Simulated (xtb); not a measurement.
xtb input (GFN2-xTB):

```bash
xtb mol.xyz --gfn 2 --sp --chrg 0 --uhf 5
```
mol.xyz:
```
2

W     -0.00000000    -0.00000000    -0.20658329
F      0.00000000     0.00000000     1.69857375
```

Output:

```
           -------------------------------------------------
          |                Calculation Setup                |
           -------------------------------------------------

           -------------------------------------------------
          |                 G F N 2 - x T B                 |
           -------------------------------------------------

        Reference                      10.1021/acs.jctc.8b01176
      * Hamiltonian:
        H0-scaling (s, p, d)           1.850000    2.230000    2.230000
        zeta-weighting                 0.500000
      * Dispersion:
        s8                             2.700000
        a1                             0.520000
        a2                             5.000000
        s9                             5.000000
      * Repulsion:
        kExp                           1.500000    1.000000
        rExp                           1.000000
      * Coulomb:
        alpha                          2.000000
        third order                    shell-resolved
        anisotropic                    true
        a3                             3.000000
        a5                             4.000000
        cn-shift                       1.200000
        cn-exp                         4.000000
        max-rad                        5.000000

          ...................................................
          :                      SETUP                      :
          :.................................................:
          :  # basis functions                  14          :
          :  # atomic orbitals                  13          :
          :  # shells                            5          :
          :  # electrons                        13          :
          :  max. iterations                   250          :
          :  Hamiltonian                  GFN2-xTB          :
          :  restarted?                      false          :
          :  GBSA solvation                  false          :
          :  PC potential                    false          :
          :  electronic temp.          300.0000000     K    :
          :  accuracy                    1.0000000          :
          :  -> integral cutoff          0.2500000E+02      :
          :  -> integral neglect         0.1000000E-07      :
          :  -> SCF convergence          0.1000000E-05 Eh   :
          :  -> wf. convergence          0.1000000E-03 e    :
          :  Broyden damping             0.4000000          :
          :  net charge                          0          :
          :  unpaired electrons                  5          :
          ...................................................

 iter      E             dE          RMSdq      gap      omega  full diag
   1      0.4048699  0.404870E+00  0.371E+01    1.85       0.0  T
   2     -5.6764863 -0.608136E+01  0.546E+01    4.47       1.0  T
   3     -6.2590084 -0.582522E+00  0.345E+01    1.37       1.0  T
   4     -6.3854692 -0.126461E+00  0.298E+01    0.99       1.0  T
   5     -6.2613938  0.124075E+00  0.559E+01    0.00       1.0  T
   6     -6.7139896 -0.452596E+00  0.215E+01    1.57       1.0  T
   7     -6.8276950 -0.113705E+00  0.183E+01    2.28       1.0  T
   8     -3.2310027  0.359669E+01  0.750E+01    3.07       1.0  T
   9     -3.3661323 -0.135130E+00  0.695E+01    2.83       1.0  T
  10     -2.6568517  0.709281E+00  0.702E+01    2.75       1.0  T
  11     -6.9437184 -0.428687E+01  0.874E+00    1.86       1.0  T
  12     -6.8020729  0.141645E+00  0.198E+01    2.37       1.0  T
  13     -6.9407594 -0.138686E+00  0.144E+01    2.52       1.0  T
  14     -6.9548598 -0.141004E-01  0.116E+01    2.38       1.0  T
  15     -6.9168469  0.380128E-01  0.142E+01    2.40       1.0  T
  16     -6.9457875 -0.289406E-01  0.128E+01    2.44       1.0  T
  17     -6.9646492 -0.188617E-01  0.784E+00    2.25       1.0  T
  18     -6.9550496  0.959959E-02  0.781E+00    2.26       1.0  T
  19     -6.9415177  0.135319E-01  0.907E+00    2.32       1.0  T
  20     -6.9650835 -0.235658E-01  0.771E+00    2.25       1.0  T
  21     -6.9675426 -0.245911E-02  0.610E+00    2.17       1.0  T
  22     -6.9599690  0.757360E-02  0.552E+00    2.13       1.0  T
  23     -6.9552693  0.469964E-02  0.543E+00    2.12       1.0  T
  24     -6.9526756  0.259376E-02  0.541E+00    2.11       1.0  T
  25     -6.9444264  0.824918E-02  0.521E+00    2.14       1.0  T
  26     -6.9459472 -0.152084E-02  0.512E+00    2.31       1.0  T
  27     -6.9428533  0.309398E-02  0.630E+00    2.37       1.0  T
  28     -6.9635620 -0.207088E-01  0.578E+00    2.32       1.0  T
  29     -6.9714261 -0.786407E-02  0.268E+00    2.16       1.0  T
  30     -6.9753427 -0.391662E-02  0.154E+00    2.07       1.0  T
  31     -6.9758598 -0.517119E-03  0.646E-01    2.01       1.0  T
  32     -6.9762591 -0.399256E-03  0.440E-01    1.98       1.0  T
  33     -6.9763079 -0.487819E-04  0.210E-01    1.96       1.0  T
  34     -6.9763386 -0.306818E-04  0.132E-01    1.95       1.0  T
  35     -6.9763433 -0.474223E-05  0.651E-02    1.95       1.1  T
  36     -6.9763449 -0.163312E-05  0.344E-02    1.94       2.1  T
  37     -6.9763453 -0.334632E-06  0.121E-02    1.94       5.9  T
  38     -6.9763453 -0.425111E-07  0.449E-03    1.94      15.7  T
  39     -6.9763453 -0.437108E-08  0.163E-03    1.94      43.4  T
  40     -6.9763453 -0.416658E-09  0.296E-04    1.94     238.9  T
  41     -6.9763453 -0.508154E-10  0.386E-05    1.94    1830.8  T

   *** convergence criteria satisfied after 41 iterations ***

         #    Occupation            Energy/Eh            Energy/eV
      -------------------------------------------------------------
         1        2.0000           -0.9294800             -25.2924
       ...           ...                  ...                  ...
         3        2.0000           -0.5935257             -16.1507
         4        2.0000           -0.5935257             -16.1507
         5        1.0000           -0.5271546             -14.3446
         6        1.0000           -0.4975485             -13.5390
         7        1.0000           -0.4975485             -13.5390
         8        1.0000           -0.4883170             -13.2878
         9        1.0000           -0.4883170             -13.2878 (HOMO)
        10                         -0.4170051             -11.3473 (LUMO)
        11                         -0.1652837              -4.4976
        12                         -0.1652837              -4.4976
        13                          0.2894199               7.8755
      -------------------------------------------------------------
                  HL-Gap            0.0713119 Eh            1.9405 eV
             Fermi-level           -0.5062925 Eh          -13.7769 eV

 SCC (total)                   0 d,  0 h,  0 min,  0.002 sec
 SCC setup                      ...        0 min,  0.000 sec (  2.343%)
 Dispersion                     ...        0 min,  0.000 sec (  0.982%)
 classical contributions        ...        0 min,  0.000 sec (  0.349%)
 integral evaluation            ...        0 min,  0.000 sec (  8.914%)
 iterations                     ...        0 min,  0.002 sec ( 78.789%)
 molecular gradient             ...        0 min,  0.000 sec (  6.751%)
 printout                       ...        0 min,  0.000 sec (  1.623%)

         :::::::::::::::::::::::::::::::::::::::::::::::::::::
         ::                     SUMMARY                     ::
         :::::::::::::::::::::::::::::::::::::::::::::::::::::
         :: total energy              -6.973958490346 Eh    ::
         :: gradient norm              0.027438907861 Eh/a0 ::
         :: HOMO-LUMO gap              1.940496229293 eV    ::
         ::.................................................::
         :: SCC energy                -6.976345308965 Eh    ::
         :: -> isotropic ES           -0.003241109388 Eh    ::
         :: -> anisotropic ES         -0.000763058598 Eh    ::
         :: -> anisotropic XC         -0.000523462297 Eh    ::
         :: -> dispersion             -0.000455876190 Eh    ::
         :: repulsion energy           0.002386818619 Eh    ::
         :: add. restraining           0.000000000000 Eh    ::
         :: total charge               0.000000000000 e     ::
         :::::::::::::::::::::::::::::::::::::::::::::::::::::

           -------------------------------------------------
          |                Property Printout                |
           -------------------------------------------------

    * Orbital Energies and Occupations

         #    Occupation            Energy/Eh            Energy/eV
      -------------------------------------------------------------
         1        2.0000           -0.9294800             -25.2924
         2        2.0000           -0.6073469             -16.5268
         3        2.0000           -0.5935257             -16.1507
         4        2.0000           -0.5935257             -16.1507
         5        1.0000           -0.5271546             -14.3446
         6        1.0000           -0.4975485             -13.5390
         7        1.0000           -0.4975485             -13.5390
         8        1.0000           -0.4883170             -13.2878
         9        1.0000           -0.4883170             -13.2878 (HOMO)
        10                         -0.4170051             -11.3473 (LUMO)
        11                         -0.1652837              -4.4976
        12                         -0.1652837              -4.4976
        13                          0.2894199               7.8755
      -------------------------------------------------------------
                  HL-Gap            0.0713119 Eh            1.9405 eV
             Fermi-level           -0.5062925 Eh          -13.7769 eV

     #   Z          covCN         q      C6AA      α(0)
     1  74 W        0.757    -0.028   832.135    72.531
     2   9 F        0.757     0.028     9.130     3.569

 Mol. C6AA /au·bohr⁶  :        987.229669
 Mol. C8AA /au·bohr⁸  :     141859.260668
 Mol. α(0) /au        :         76.099503

Wiberg/Mayer (AO) data.
largest (>0.10) Wiberg bond orders for each atom

 ---------------------------------------------------------------------------
     #   Z sym  total        # sym  WBO       # sym  WBO       # sym  WBO
 ---------------------------------------------------------------------------
     1  74 W    1.669 --     2 F    1.669
     2   9 F    1.669 --     1 W    1.669
 ---------------------------------------------------------------------------

Topologies differ in total number of bonds
Writing topology from bond orders to xtbtopo.mol

molecular dipole:
                 x           y           z       tot (Debye)
 q only:        0.000       0.000       0.102
   full:       -0.000      -0.000      -0.824       2.095
molecular quadrupole (traceless):
                xx          xy          yy          xz          yz          zz
 q only:       -0.143       0.000      -0.143       0.000       0.000       0.286
  q+dip:       -0.111       0.000      -0.111      -0.000      -0.000       0.222
   full:       -0.211       0.000      -0.211      -0.000      -0.000       0.421

           -------------------------------------------------
          | TOTAL ENERGY               -6.973958490346 Eh   |
          | GRADIENT NORM               0.027438907861 Eh/α |
          | HOMO-LUMO GAP               1.940496229293 eV   |
           -------------------------------------------------

------------------------------------------------------------------------
------------------------------------------------------------------------
 total:
 SCF:
Note: The following floating-point exceptions are signalling: IEEE_UNDERFLOW_FLAG IEEE_DENORMAL
normal termination of xtb
```
